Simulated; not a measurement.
Reactions of CH$_{9}$BSiSn (`[SiH3]B[CH2][SnH3]`).

Program: an electronic-structure code. Geometries: PBE0-D4/def2-TZVP. ΔE: electronic, gas phase. CCSD(T)/CBS adds triple-zeta CCSD(T) − MP2 to the extrapolated MP2 energy (def2 sets, frozen cores). This one scheme is used for every species. DFT in def2-TZVPP. def2 core potentials past Kr. For Sn outer-core shells are correlated without core-valence functions, which leaves a few kJ/mol of doubt a bond. Each species was taken in one conformer, which may not be the lowest.

```csv
reaction,ωB97X-V (kcal/mol),CCSD(T)/CBS(def2) (kcal/mol)
`[SiH3]B[CH2][SnH3]` + `N=C(O)S` → `N=[C](S)[SnH3]` + `OCB[SiH3]`,29.5,30.1
`[SiH3]B[CH2][SnH3]` + `C[SiH2]BCl` → `C[SiH2]B[SiH3]` + `ClB[CH2][SnH3]`,-0.2,1.0
`[SiH3]B[CH2][SnH3]` + `NC(=O)S` → `O=C(S)N[SiH3]` + `B[CH2][SnH3]`,-14.9,-15.3
`[SiH3]B[CH2][SnH3]` + `C[O][Al]([OH])[OH]` → `C[O][Al]([OH])[O][SiH3]` + `B[CH2][SnH3]`,-28.4,-28.0
`[SiH3]B[CH2][SnH3]` + `C[SiH2]O` → `C[SiH2]OB[SiH3]` + `[CH3][SnH3]`,-24.2,-21.7
`[SiH3]B[CH2][SnH3]` + CH₃OH → `COB[SiH3]` + `[CH3][SnH3]`,-27.1,-24.6
`[SiH3]B[CH2][SnH3]` + `OCS` → `SC[O][SnH3]` + `CB[SiH3]`,-5.8,-3.1
`[SiH3]B[CH2][SnH3]` + `OC(F)[SiH3]` → `FC([SiH3])O[SiH3]` + `B[CH2][SnH3]`,-22.1,-21.8
`[SiH3]B[CH2][SnH3]` + `C[SiH](F)Cl` → `C[SiH](F)B[SiH3]` + `Cl[CH2][SnH3]`,57.4,60.3
`[SiH3]B[CH2][SnH3]` + `N=CS` → `N=C[S][SnH3]` + `CB[SiH3]`,-9.6,-8.0
```

Largest T1 diagnostic: 0.015, for `NC(=O)S`.

Wall-clock times of runs on species here: PBE0-D4/def2-TZVP vibrational analysis (19 runs), 29 s to 3.9 min each. They ran on 2 to 4 threads of various AMD EPYC, Arm Neoverse and Intel Xeon processors (where recorded), plus one NVIDIA H100 GPU for one of the runs. Some shared hosts and GPUs; development build.
